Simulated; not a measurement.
All-electron atom: Bk54+ in [Kr] 4d7. Method: Dirac Kohn-Sham, exchange-only PBE, spin-unpolarised, spherical densities, finite nucleus; open shells fill j = l - 1/2 first; Fermi nuclear charge, rms radius 5.82 fm (estimated from 0.836 A^(1/3) + 0.57 fm); computed with a radial shooting solver on a logarithmic mesh with Libxc functionals.

Spin-orbit splittings of the eigenvalues, e(l+1/2) - e(l-1/2), with zeta = 2 splitting/(2l+1) and mean radii in bohr:

shell,occ.,splitting (eV),zeta (eV),<r> j=l-1/2,<r> j=l+1/2
2p,6,4998,3332,0.04176,0.05268
3p,6,1193,795.4,0.1259,0.1447
3d,10,235.8,94.31,0.1243,0.1297
4p,6,385.7,257.1,0.2694,0.2980
4d,7,76.19,30.48,0.2853,0.2929

Cost: the run behind this took 0.1 s of wall time on one thread (processor not recorded).
